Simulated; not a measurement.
Basis sets compared for cis-Ni(NCS)2(en)2 (C₆H₁₆N₆NiS₂). The state is a triplet with charge 0. Geometry PBE-D4/def2-SVP. The program on 2 threads of AMD EPYC 7R13 on a shared host and a share (18 GiB) of an NVIDIA H100 80GB HBM3; times are rough, and most runs start from earlier orbitals.

```xyz
31

C    -0.444   -1.966    2.546
C    -0.087   -2.492   -2.083
C     0.779    1.140    2.371
C     2.064    0.681    1.678
C    -1.888    0.791   -1.831
C    -0.549    0.788   -2.571
N    -1.015   -1.600    1.551
N     0.576   -2.074   -1.170
N    -0.343    1.156    1.406
N     1.804   -0.614    1.044
N    -1.923   -0.372   -0.942
N     0.569    0.736   -1.602
Ni   -0.065   -0.541    0.055
S     0.431   -2.376    3.856
S    -1.064   -2.948   -3.304
H    -0.458    2.089    0.987
H    -1.222    0.923    1.884
H     0.935    2.124    2.865
H     0.539    0.403    3.167
H     2.360    1.410    0.892
H     2.892    0.655    2.423
H     1.713   -1.353    1.766
H     2.548   -0.913    0.402
H    -2.024   -1.243   -1.497
H    -2.700   -0.353   -0.270
H    -2.717    0.810   -2.575
H    -1.987    1.713   -1.215
H    -0.507   -0.129   -3.196
H    -0.483    1.661   -3.257
H     0.909    1.681   -1.378
H     1.357    0.212   -2.003
```

Single mean-field runs in def2-TZVP are fitted with def2-universal-jkfit. Another isomer (triplet) lies 0.51 eV lower at PBE0-D4/def2-TZVP; other spin states weren't run for this one.

Binding counts from free atoms (C triplet, N quartet, Ni triplet, S triplet, H doublet) in the same basis, without a counterpoise term.

| level | functions | energy (Eh) | HOMO (eV) | LUMO (eV) | binding per atom (eV) | wall time |
| --- | --- | --- | --- | --- | --- | --- |
| PBE-D4/def2-SVP | 315 | -2869.5221 | -4.17 | -2.52 | 4.25 | 7 s |
| PBE0-D4/def2-SVP | 315 | -2869.6296 | -5.72 | -0.63 | 4.13 | 9.5 s |

(1) Estimate the rows for PBE-D4/def2-TZVP (with forces), PBE0-D4/def2-TZVP.

Results:

(1) 
```json
{"level": "PBE-D4/def2-TZVP (with forces)", "functions": "587", "energy (Eh)": "-2870.6378", "HOMO (eV)": "-4.46", "LUMO (eV)": "-2.91", "binding per atom (eV)": "4.18", "wall time": "11 s"}
{"level": "PBE0-D4/def2-TZVP", "functions": "587", "energy (Eh)": "-2870.7261", "HOMO (eV)": "-5.93", "LUMO (eV)": "-0.96", "binding per atom (eV)": "4.06", "wall time": "10 s"}
```
